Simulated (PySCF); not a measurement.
Species: C9H12N2.
Atom-mapped SMILES: `[CH3:1][C:2]1=[CH:3][C@H:4]([C:5]#[N:6])[C:7]([N:8]([CH3:9])[CH3:10])=[CH:11]1`

NICS is the negative of the GIAO shielding at a point without a nucleus: at the ring centre (0) and 1 Å above and below it (1); zz is the component along the ring normal. Level: GIAO PBE0/pcSseg-1 (PySCF, non-relativistic, gas phase) on the GFN2-xTB geometry, one conformer.

Ring bond lengths (Å), with Mayer bond orders in brackets: C2–C3 1.342 (1.72), C3–C4 1.509 (1.04), C4–C7 1.517 (0.99), C7–C11 1.355 (1.63), C11–C2 1.447 (1.10).

Q: What do the NICS probes read (ppm)?

A: 
```
           ring                                                    type  NICS(0)  NICS(1), two faces  NICS(1)zz, two faces  rms pucker (Å)  centre to ring atoms, mean (Å)
C2–C3–C4–C7–C11  5-membered carbocycle; formal bonds 2 double, 3 single     -2.2         -4.0 / -3.9           -5.0 / -4.1            0.01                            1.22
```

Q: What can be read from them?

A: 
- C2–C3–C4–C7–C11: mean NICS(1)zz -4.5 ppm, shielded. C4 has four or more neighbours, and the NICS criterion for π rings isn't applied.

Q: What are the shieldings of the ring atoms and their hydrogens in the same run (means over atoms taken as equivalent)?

A: 
```csv
atoms,environment,σ isotropic (ppm)
C2,fully substituted alkene carbon,29.7
C3,alkene CH carbon,72.5
C4,sp3 carbon next to a nitrile,147.5
C7,vinylic carbon bearing nitrogen,25.8
C11,alkene CH carbon,78.9
H on C3,vinylic hydrogen,26.48
H on C4,methine hydrogen,27.84
H on C11,vinylic hydrogen,26.66
```

The values belong to the conformer `[CH3:1][C:2]1=[CH:3][C@H:4]([C:5]#[N:6])[C:7]([N:8]([CH3:9])[CH3:10])=[CH:11]1`: C4–C7–N8–C9 -19°.

Cost: the PBE0/pcSseg-1 NMR shielding run behind this (23 atoms in its input) took 60 s of wall time on one thread (processor not recorded).
